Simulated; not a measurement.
Consider the substitution at a C–Br bond: `NBCBr` + NH₃ → `NBCN` + HBr.

Isolated molecules relaxed with PBE0-D4/def2-TZVP; ΔE leaves out vibrations. CCSD(T)/CBS is the MP2 limit (def2-TZVPP, def2-QZVPP) plus CCSD(T) − MP2 in def2-TZVPP, frozen cores. This one scheme is used for every species. Functionals use def2-TZVPP. B3LYP here is the variant with VWN-RPA as its local correlation; programs differ in this. For Br outer-core shells are correlated without core-valence functions, which leaves a few kJ/mol of doubt a bond. Scalar relativity is left out up to krypton. Each species was taken in one conformer, which may not be the lowest.

`NBCBr`:

Z-matrix (Å, degrees):
```
C
B 1 1.573
Br 1 1.953 2 114.8
H 1 1.091 2 111.5 3 -120.2
H 1 1.091 2 111.5 3 120.2
N 2 1.380 1 122.7 3 0.0
H 2 1.200 1 117.7 3 -180.0
H 6 1.009 2 121.6 1 0.1
H 6 1.005 2 123.6 1 -179.9
```

NH₃:

Z-matrix (Å, degrees):
```
N
H 1 1.013
H 1 1.013 2 107.1
H 1 1.013 2 107.1 3 -114.5
```

`NBCN`:

Z-matrix (Å, degrees):
```
C
B 1 1.576
N 1 1.459 2 113.3
H 1 1.100 2 105.8 3 -118.0
H 1 1.105 2 110.1 3 129.0
N 2 1.391 1 120.9 3 -162.4
H 2 1.200 1 121.3 3 18.4
H 3 1.011 1 110.9 2 53.9
H 3 1.012 1 111.4 2 173.0
H 6 1.007 2 123.5 1 1.5
H 6 1.005 2 123.0 1 -177.1
```

HBr:

Z-matrix (Å, degrees):
```
Br
H 1 1.420
```

Task: Is it downhill or uphill in electronic energy at CCSD(T)/CBS, and by how much? (Best estimate.)

Result: the program gave: Uphill: ΔE = +54.0 kJ/mol.

Task: What do these levels give: PBE-QIDH, B3LYP, r2SCAN0, BHLYP, HF/def2-SVP, MP2/CBS(def2)? (Estimate.)

Result: The calculation gave: PBE-QIDH 50.7, B3LYP 47.9, r2SCAN0 50.5, BHLYP 45.8, HF/def2-SVP 27.5, MP2/CBS(def2) 59.3 kJ/mol.

Largest T1 diagnostic among the species: 0.011.

Leaving LDA and LC-ωPBE aside and taking each functional with its dispersion term where it has one, the values, not all of them listed here, spread over 7.8 kJ/mol, from CAM-B3LYP-D4 to BLYP-D4. LDA lies −4.8 kJ/mol from PBE without D4. From BLYP to BHLYP (50 % exact exchange), in def2-TZVPP and without D4, ΔE moves by −3.8 kJ/mol.

Wall-clock times of runs on species here (2 to 11 atoms): BLYP-D4/def2-TZVPP single point (4 runs), 0.44 to 3 s each on 2 to 4 threads; CAM-B3LYP-D4/def2-TZVPP single point (4 runs), 0.53 to 4.4 s each on 2 to 4 threads; CCSD(T)/def2-SVP single point (4 runs), 0.45 to 4.9 s each on 2 to 4 threads; CCSD(T)/def2-QZVPP single point (2 runs), 6.5 to 10 s each on 2 threads; MP2/def2-QZVPP single point (2 runs), 19 to 28 s each on 2 to 4 threads; PBE0-D4/def2-TZVP vibrational analysis (4 runs), 3.5 s to 2.8 min each on 2 to 4 threads. They ran on various AMD EPYC, Arm Neoverse and Intel Xeon processors (where recorded). Some hosts were shared, and the program was a development build.
